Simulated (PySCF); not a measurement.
## MAl for M along the halogens

CCSD(T) with double-zeta basis sets in PySCF, for the lowest determinant that a PBE0 search found; no spin–orbit coupling. De refers to high-spin ground-configuration atoms.

```tsv
M	basis	reference, frozen orbitals	state (unpaired electrons)	Re (Å)	ωe (cm⁻¹)	De (eV)
F	def2-SVPD	RHF, 6	singlet (closed shell)	1.707	761	6.74
Cl	x2c-SVPall	RHF, 10	singlet (closed shell)	2.132	516	4.86
Br	x2c-SVPall	RHF, 14	singlet (closed shell)	2.302	393	4.39
I	def2-SVP	RHF, 9	singlet (closed shell)	2.543	327	3.68
At	def2-SVP	RHF, 9	singlet (closed shell)	2.648	295	3.43
```

The shortest bond is that of AlF (1.707 Å), the longest that of AlAt (2.648 Å).

The rows differ in basis set, which adds steps of its own.

Down a group the atoms grow and get heavier, so bonds lengthen and wavenumbers fall; this series shows no clear exception.

Correlated steps freeze the inner cores (6 to 14 orbitals); shallow outer-core shells are correlated. Correlated levels converge slowly with the basis: in double zeta they bind strong bonds too weakly, by up to about 1 eV, and carry superposition errors of some tenths. Spin–orbit coupling is left out, which matters for elements this heavy, above all for dissociation energies. Where the molecule has an RHF reference, its open-shell atoms are computed with UHF.
